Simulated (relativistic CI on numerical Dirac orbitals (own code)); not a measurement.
# Cm LXXX: q coefficients and field-shift factors

Method of calculation: Dirac-Coulomb-Breit CI, separate exchange-only KLI orbitals for each configuration, derivatives by finite differences, unscaled Slater integrals, QED left out (own radial code, finite nucleus).

CI space (outside the closed core [Ne]): 3s2.3p5, 3s2.3p4.3d, 3s.3p6, 3s2.3p3.3d2, 3s.3p5.3d, 3p5.3d2, 3s.3p4.3d2, 3p6.3d. Levels of other configurations are missing.

With x = (α/α₀)² − 1 an excitation energy changes as ω = ω₀ + qx; K = 2q/ω₀ is the relative enhancement. Terms are leading LS components, so labels can repeat. The field-shift factor is F = δν/δ⟨r²⟩ for the transition from the lowest level.

Lowest level 3s2.3p5 2P°_3/2.

| Level | ω₀ (cm⁻¹) | q (cm⁻¹) | F (GHz/fm²) |
| --- | --- | --- | --- |
| 3s2.3p4.3d 2D_3/2 | 2718305 | 265800 | 129 |
| 3s2.3p4.3d 4D_5/2 | 2797067 | 267200 | 135 |
| 3s2.3p4.3d 4P_1/2 | 2806759 | 274900 | 102 |
| 3s2.3p4.3d 2F_7/2 | 2813914 | 240600 | 140 |
| 3s2.3p4.3d 2D_3/2 | 3062271 | 278100 | 147 |
| 3s2.3p4.3d 2F_7/2 | 4851231 | 2.459e+06 | 329 |
| 3s2.3p4.3d 4F_9/2 | 4870449 | 2.447e+06 | 346 |
| 3s2.3p4.3d 2P_1/2 | 4979734 | 2.497e+06 | 218 |
| 3s2.3p4.3d 2D_5/2 | 5211002 | 2.487e+06 | 335 |
| 3s2.3p4.3d 2P_3/2 | 5296161 | 2.498e+06 | 339 |
| 3s2.3p4.3d 2D_5/2 | 5347763 | 2.5e+06 | 311 |
| 3s2.3p3.3d2 4F°_3/2 | 5579517 | 550700 | 315 |
| 3s2.3p3.3d2 2F°_5/2 | 5654972 | 551800 | 302 |
| 3s2.3p3.3d2 2G°_7/2 | 5660710 | 531500 | 325 |
| 3s2.3p3.3d2 4D°_1/2 | 5663891 | 560600 | 274 |
| 3s2.3p3.3d2 2P°_3/2 | 5961410 | 589500 | 317 |
| 3s2.3p3.3d2 4G°_9/2 | 7667944 | 2.724e+06 | 514 |
| 3s2.3p3.3d2 2F°_7/2 | 7729227 | 2.741e+06 | 494 |
| 3s2.3p3.3d2 4D°_3/2 | 7865380 | 2.779e+06 | 432 |
| 3s2.3p3.3d2 2F°_5/2 | 7867904 | 2.764e+06 | 467 |
| 3s2.3p3.3d2 2H°_11/2 | 7868301 | 2.719e+06 | 524 |
| 3s2.3p3.3d2 4P°_1/2 | 7872490 | 2.778e+06 | 446 |
| 3s2.3p3.3d2 4D°_5/2 | 7876487 | 2.772e+06 | 495 |

At this charge energies of transitions that change n are usually good to better than 1 %, and those within a shell (Δn = 0) to a few per cent.

Task: Which transition from the lowest level has the largest |K|?

Result: 3s2.3p4.3d 2F_7/2 at 4851231 cm⁻¹, K = 1.01.
